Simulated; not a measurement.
Reaction (ligand exchange at the Si–N bond): `C[Si](N)(Cl)Cl` + H₂S → `C[Si](S)(Cl)Cl` + NH₃

Program: an electronic-structure code. Geometries: PBE0-D4/def2-TZVP. ΔE: electronic, gas phase. CCSD(T)/CBS adds triple-zeta CCSD(T) − MP2 to the extrapolated MP2 energy (def2 sets, frozen cores). This one scheme is used for every species. Each species was taken in one conformer, which may not be the lowest.

```json
{"species": "`C[Si](N)(Cl)Cl`", "CCSD(T)/CBS(def2) energy (Eh)": "-1304.56570"}
{"species": "H₂S", "CCSD(T)/CBS(def2) energy (Eh)": "-398.97279"}
{"species": "`C[Si](S)(Cl)Cl`", "CCSD(T)/CBS(def2) energy (Eh)": "-1647.02782"}
{"species": "NH₃", "CCSD(T)/CBS(def2) energy (Eh)": "-56.50880"}
```

Task: Work out ΔE.

Result: ΔE = (-1647.02782) + (-56.50880) − (-1304.56570) − (-398.97279) = 0.00187 Eh = +0.05 eV.

Task: What do rigid-rotor, harmonic-oscillator terms from PBE0-D4/def2-TZVP frequencies (298.15 K, 1 bar) make of the CCSD(T)/CBS value? (Best estimate.)

Result: Computed: ΔZPE = +0.08 eV, ΔH = +0.13 eV, ΔS = -5 J/(mol·K), ΔG = +0.15 eV.

Largest T1 diagnostic among the species: 0.010.

Leaving LDA and LC-ωPBE aside and taking each functional with its dispersion term where it has one, the values, not all of them listed here, spread over 0.18 eV, from revPBE-D4 to CAM-B3LYP-D4. LDA lies +0.07 eV from PBE without D4. At CCSD(T), def2-SVP lies +0.07 eV from the extrapolated value and def2-TZVPP +0.03 eV.

Wall times of runs on species here (3 to 10 atoms): revPBE-D4/def2-TZVPP single point (4 runs), 0.15 to 2.6 s each; PBE0-D4/def2-TZVP vibrational analysis (4 runs), 2.9 s to 2.9 min each. They ran on 2 to 4 threads of various AMD EPYC and Arm Neoverse processors (where recorded). Some hosts were shared, so the times are rough. The program was a development build.
